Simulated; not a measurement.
Relaxed structures of C2H4BN, closed shell (PBE0-D4/def2-TZVP; forces vanish, vibrations not checked; lower isomers may exist, and structures with a doubtful reference or unclear bonds are left out; Å). Program: an electronic-structure code. Basis: def2-TZVPP. Cores are frozen in the correlated methods.

Task: Rank them by CCSD(T) energy, lowest first, and give each one's height above the lowest. Links in brackets join atoms within 1.22 times the sum of their covalent radii (1.1 for two metals). (Judge from chemistry; the value comes from the calculation.)
A.
C₂H₄BN ([NH2][B]1[CH][CH]1)
```
8
angstrom
B -0.0795 0.1334 -0.0484
N -0.7604 1.2748 -0.4624
C 1.0946 -0.5722 0.5142
C 0.0376 -1.3259 0.1743
H -1.6907 1.2481 -0.8379
H -0.3629 2.1949 -0.4110
H 2.0814 -0.7185 0.9335
H -0.2378 -2.3724 0.1878
```
B.
C₂H₄BN ([BH2][CH][C][NH])
```
8
angstrom
B -0.8954 1.0474 -0.4331
N 1.8107 -0.9104 0.5814
C -0.4866 -0.4021 -0.3305
C 0.6922 -0.6894 0.2027
H -1.9579 1.3386 -0.8980
H -0.1533 1.9029 -0.0468
H 2.0376 -1.0568 1.5569
H -1.0976 -1.2400 -0.6519
```
C.
C₂H₄BN ([BH][N][CH][CH2])
```
8
angstrom
B -0.9110 1.2387 -0.4488
N -0.1873 0.2815 -0.1400
C 0.6432 -0.7361 0.2024
C 0.2798 -2.0125 0.3087
H -1.5986 2.1401 -0.7411
H 1.0082 -2.7618 0.5877
H 1.6739 -0.4451 0.3962
H -0.7393 -2.3273 0.1211
```
D.
C₂H₄BN ([CH2][N]1[BH][CH]1)
```
8
angstrom
B 0.0136 -1.4416 0.1784
N -0.0852 0.0172 -0.0367
C 1.0547 -0.5461 0.4949
C -0.6210 1.1297 -0.3883
H -1.6226 1.1229 -0.7951
H -0.0719 2.0567 -0.2760
H 1.9720 -0.0797 0.8123
H -0.6152 -2.4296 0.0410
```
E.
C₂H₄BN ([BH2][N]1[CH][CH]1)
```
8
angstrom
B -0.7160 1.2005 -0.4355
N -0.0481 0.0805 -0.0293
C 1.0868 -0.6133 0.5160
C 0.0751 -1.3348 0.1907
H -1.8243 1.0723 -0.8712
H -0.1618 2.2577 -0.3367
H 2.0738 -0.4188 0.8944
H -0.4855 -2.2440 0.0716
```

Result: Computed: A (0.00 kcal/mol), C (1.89 kcal/mol), B (24.15 kcal/mol), D (42.95 kcal/mol), E (68.08 kcal/mol). Heights count from the lowest.

T1 diagnostic: at most 0.017. The restricted Hartree–Fock reference is unstable towards an unrestricted one at one or more of these structures.

For scale, one of the runs: CCSD(T)/def2-TZVPP, 180 basis functions, launched by `dft run in.yaml --threads 2 --pin off --events-out ev --progress --plain --max-ram 4352MiB`. The run took 59 s on 2 CPU threads of an Arm Neoverse N1 (shared host), with 1.8 GiB of host memory at its peak.
